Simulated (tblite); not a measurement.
C6H9FS.
Geometry (GFN2-xTB, Å), atoms numbered from 1 in this order:
```xyz
17
C6H9FS angstrom
C     -1.379    2.087   -0.331
C     -1.586    0.910   -0.267
C     -1.793   -0.520   -0.190
C     -0.463   -1.277   -0.285
F     -0.748   -2.627   -0.336
C      0.454   -0.999    0.905
S      2.202   -0.800    0.435
C      2.157    0.930   -0.116
H     -1.227    3.123   -0.388
H     -2.441   -0.840   -1.010
H     -2.283   -0.774    0.755
H      0.041   -1.046   -1.233
H      0.152   -0.093    1.428
H      0.422   -1.845    1.590
H      1.957    1.574    0.736
H      1.391    1.058   -0.875
H      3.136    1.151   -0.528
```

Level: GFN2-xTB in tblite, geometry and Hessian alike; calculated harmonic values, unscaled, isolated species. Against measured fundamentals such values can be off by several per cent, at times by over 20. One conformer, not necessarily the lowest.

Harmonic wavenumbers (cm⁻¹): 33.2, 58.5, 90.0, 129.7, 136.2, 198.9, 276.9, 291.3, 305.6, 392.9, 445.8, 475.2, 645.2, 668.8, 725.0, 750.8, 815.3, 887.2, 949.2, 950.6, 1001.5, 1014.4, 1038.4, 1094.3, 1139.3, 1166.9, 1235.5, 1259.7, 1298.7, 1314.0, 1324.0, 1411.3, 1443.0, 1447.4, 1452.2, 2297.5, 2908.8, 2958.2, 2972.4, 2988.2, 3016.1, 3021.9, 3027.6, 3066.0, 3401.1.

A = 1857, B = 1347, C = 837.0 MHz; mass 132.041 u (most abundant isotopes); point group C1, symmetry number 1.

Q: Zero-point energy?

A: ½Σν̃ = 28762 cm⁻¹ = 344.08 kJ/mol.

Q: What is S at 298.15 K and 1 bar for an ideal gas of classical rigid rotors and harmonic oscillators?

A: Translation 169.76, rotation 123.09, vibration 130.24: S = 423.1 J/(mol K).

Q: And Cp and H(298.15 K) − H(0)?

A: Cp = 155.33 J/(mol K), of which vibrations give 122.07 (their classical limit is 45 R = 374.2); H(298.15 K) − H(0) = 29.36 kJ/mol without the zero-point energy, 19.44 from vibrations.

Q: How do the functions run with temperature in this model?

A: 
| T (K) | S (J/(mol K)) | Cp (J/(mol K)) | H − H(0) (kJ/mol) | G − H(0) (kJ/mol) | ln q(vib) |
| --- | --- | --- | --- | --- | --- |
| 50 | 251.8 | 59.3 | 2.24 | -10.35 | 0.82 |
| 100 | 300.3 | 82.2 | 5.80 | -24.22 | 2.28 |
| 373.15 | 460.9 | 182.2 | 42.03 | -129.95 | 9.77 |
| 500 | 519.8 | 221.0 | 67.70 | -192.21 | 12.95 |
| 750 | 620.4 | 274.4 | 130.15 | -335.13 | 18.83 |
| 1000 | 704.4 | 309.5 | 203.42 | -501.03 | 24.20 |

q(vib) and H(0) count from the zero-point level.

Q: Which modes carry the vibrational entropy at 298.15 K?

A: 33.2 cm⁻¹: 23.55; 58.5 cm⁻¹: 18.86; 90.0 cm⁻¹: 15.31; 129.7 cm⁻¹: 12.34; 136.2 cm⁻¹: 11.95; 198.9 cm⁻¹: 8.97 J/(mol K); the other 39 give 39.26 together.

Q: What must be added to the electronic energy to get the Gibbs energy at 298.15 K and 1 bar?

A: ZPE + [H(298.15 K) − H(0)] − T·S = 344.08 + 29.36 − 126.14 = 247.30 kJ/mol.

Q: Blend soft modes into free rotors: weight 1/[1 + (100 cm⁻¹/ν̃)⁴] for the oscillator and the rest for a rotor with moment μB/(μ + B), μ = h/(8π²ν), B = 10⁻⁴⁴ kg m². What vibrational entropy results?

A: 116.75 J/(mol K) in place of 130.24, which changes −T·S at 298.15 K by +4.02 kJ/mol.

Hindered rotation and anharmonicity are outside this model. Other conformers, if any are populated, would add a mixing term that is left out. The structure is chiral; the term R ln 2 for an equal mix with its mirror image is left out.
